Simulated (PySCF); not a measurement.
**How a change of structure moves an absorption spectrum**

The calculation used PySCF, TDDFT CAM-B3LYP/def2-SVPD, vertical, gas phase, core orbitals frozen in the response. Geometries: GFN2-xTB; one conformer of each isolated species. Triplets are in the Tamm–Dancoff approximation.

Parent: `O=C(C)[SiH3]`, with lowest singlet excitation energy 3.56 eV, lowest triplet energy 2.92 eV, HOMO energy -8.35 eV, HOMO–LUMO gap 8.34 eV, LUMO energy -0.01 eV, S1–T1 gap 0.65 eV. Its spectrum: 3.56 eV (f 0.001); 6.37 eV (f 0.003); 7.05 eV (f 0.084); 7.19 eV (f 0.083); 7.42 eV (f 0.071).

Shifts from the parent:

```json
{"change": "H on Si replaced by N(SiH3)2", "SMILES": "CC(=O)[SiH2]N([SiH3])[SiH3]", "Δ S1 (eV)": "+0.12", "Δ T1 (eV)": "+0.13", "Δ HOMO (eV)": "-0.24", "Δ gap (eV)": "-0.01", "Δ LUMO (eV)": "-0.25", "Δ S1−T1 (eV)": "-0.01"}
{"change": "H on Si replaced by F", "SMILES": "CC(=O)[SiH2]F", "Δ S1 (eV)": "-0.02", "Δ T1 (eV)": "-0.03", "Δ HOMO (eV)": "-0.28", "Δ gap (eV)": "0.00", "Δ LUMO (eV)": "-0.28", "Δ S1−T1 (eV)": "+0.01"}
{"change": "H on Si replaced by COOH", "SMILES": "CC(=O)[SiH2]C(=O)O", "Δ S1 (eV)": "-0.01", "Δ T1 (eV)": "-0.01", "Δ HOMO (eV)": "-0.17", "Δ gap (eV)": "-0.19", "Δ LUMO (eV)": "-0.36", "Δ S1−T1 (eV)": "0.00"}
```

Question: Predict the same shifts for this change: H on Si replaced by NHCHO (`CC(=O)[SiH2]NC=O`).

Answer: Δ lowest singlet excitation energy +0.08 eV, Δ lowest triplet energy +0.07 eV, Δ HOMO energy -0.30 eV, Δ HOMO–LUMO gap +0.08 eV, Δ LUMO energy -0.22 eV, Δ S1–T1 gap +0.01 eV. Spectrum: 3.64 eV (f 0.001); 5.68 eV (f 0.001); 6.49 eV (f 0.009); 6.57 eV (f 0.012); 6.82 eV (f 0.001). No change lowers S1 by more than 0.03 eV, and it rises most with H on Si replaced by N(SiH3)2 (+0.12 eV). S1 is simply the lowest singlet of each species and needn't be the same kind of state throughout. Over these 4 changes the shifts of S1 and of the HOMO–LUMO gap correlate with r = 0.55.

Lowest levels of each derivative:
- `CC(=O)[SiH2]N([SiH3])[SiH3]`: 3.68 eV (f 0.001); 5.62 eV (f 0.013); 6.25 eV (f 0.000)
- `CC(=O)[SiH2]F`: 3.55 eV (f 0.001); 5.99 eV (f 0.005); 6.74 eV (f 0.009)
- `CC(=O)[SiH2]NC=O`: 3.64 eV (f 0.001); 5.68 eV (f 0.001); 6.49 eV (f 0.009)
- `CC(=O)[SiH2]C(=O)O`: 3.55 eV (f 0.002); 5.09 eV (f 0.005); 5.78 eV (f 0.029)

Time and hardware: 5 timed runs behind this (TDDFT CAM-B3LYP/def2-SVPD; inputs of 10 to 18 atoms) needed 19 s to 2 min of wall time each (median 34 s), on one thread of Arm Neoverse N1 or Arm Neoverse V1. The hosts were shared with other jobs, which can slow a run.
